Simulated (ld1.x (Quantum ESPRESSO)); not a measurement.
**Building the TM potential for plutonium (PBE, scalar-relativistic).**

* Element: Pu
* Generator: ld1.x (Quantum ESPRESSO) 7.5
* Type: norm-conserving Troullier–Martins (Kleinman–Bylander form)
* Functional: PBE
* Relativity: scalar-relativistic
* Frozen core: [Xe] 4f14 5d10
* Valence charge: 16
* Reference configuration: 5f6 6s2 6p6 6d0 7s0.5 7p0 (charge +1.5)
* Partial waves: 6p (bound): rc 2.40 bohr; 6d (bound, empty): rc 2.30 bohr; 5f (bound): rc 1.80 bohr; 6s (bound): rc 2.25 bohr
* Local potential: the s channel
* Core correction: Bessel-smoothed model core inside 1.10 bohr

Occupied shells without a wave of their own: 7s. They enter only through the test configuration that unscreens the potential, and ld1.x also counts them in the model core charge.

Poles of the logarithmic derivatives, all-electron (AE) and pseudo (PS). s: poles at -4.1, 4.0 (AE) and -4.1, 1.4 (PS) Ry. p: poles at -1.7 (AE) and -1.8, 4.4 (PS) Ry. d: poles at 1.2 (AE) and 1.1 (PS) Ry. f: poles at -0.6 (AE) and -0.6, 4.9 (PS) Ry. Test radius 2.59 bohr.

* Cutoffs needed: 100 Ry and 110 Ry (the cutoffs (Ry, on a coarse ladder) from which the occupation-weighted sum of valence levels, in a spherical-Bessel basis at the reference potential, stays within 10 and 1 mRy of its value at 400 Ry)
* Ghost test: no extra level below or beside the all-electron valence levels (p, d, f, s tested) (spherical-Bessel basis up to 400 Ry, 20 bohr box)
* Largest excitation error: +2361 meV (all-electron minus pseudo) for 5f5 6s2 6p6 6d1 7s2 7p0, out of 7 test configurations

The potential misses its own reference levels by up to 1.8 eV, so it is not fit for use. ld1.x takes every shell without a wave as core, so the model core holds the 7s electrons as well and exchange and correlation see them twice. This cancels in the reference configuration, but the file is broken for other ones, and its errors say nothing about a proper core correction.

The run behind this took 3.2 s (wall time) on one thread (processor not recorded).
